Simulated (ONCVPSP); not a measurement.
**Plane-wave convergence, ONCV potential for caesium**

caesium, optimised norm-conserving Vanderbilt (ONCV), made with ONCVPSP 4.0.1 (Wu-Cohen, scalar-relativistic). Core [Kr] 4d10, reference 5s2 5p6 (charge +1). Waves: 5s: rc 2.05 bohr, ncon 4, nbas 7, qcut 4 1/bohr, 1 projector; 5p: rc 2.25 bohr, ncon 4, nbas 7, qcut 3.6 1/bohr, 2 projectors, debl 0.5 Ha; d scattering state at 0.46 Ha: rc 1.90 bohr, ncon 4, nbas 7, qcut 5 1/bohr, 2 projectors, debl 0.7 Ha. Local part: polynomial inside 1.80 bohr (lpopt 5, dvloc0 0 Ha). Core correction: Teter function fitted to the true core (icmod 2), fcfact 0.2.

In the p channel the program set the typed energies aside and used -0.687, 0.250 Ha. In the d channel the program set the typed energies aside and used 0.050, 0.750 Ha.

**Question.** For each optimised wave give the share of its norm inside rc, the residual kinetic energy above qcut (Ha) and the cutoffs (Ha) for errors of 10, 1, 0.1 and 0.01 mHa per electron.

**Answer.**

```
         wave  norm inside rc  residual KE  10 mHa  1 mHa  0.1 mHa  0.01 mHa
           5s           0.738      2.2e-03     6.3   12.9     27.5      34.1
           5p           0.653      1.8e-03     2.8   10.6     26.5      31.4
p projector 2           0.159      1.9e-03     3.0    7.4     17.3      29.1
d projector 1           0.047      2.4e-04     2.6    4.5     27.4      47.6
d projector 2           0.150      9.4e-03    12.0   39.0     63.9      82.2
```

The occupied waves need 13 Ha and 27 Ha for 1 and 0.1 mHa. The cutoffs count occupied waves only; projector 2 of the d channel, the hardest unoccupied one, needs 39 Ha at the loose tolerance. Note: ghosts flagged at negative energy: d at -47.9 eV; GHOST(+) flagged for s at 1.94 eV. A true bound ghost makes a file unfit for plane-wave use. 3 of 4 tests not solved or not reliable.

Run time: the ONCVPSP run behind this took 5 s (wall time) on one thread (processor not recorded).
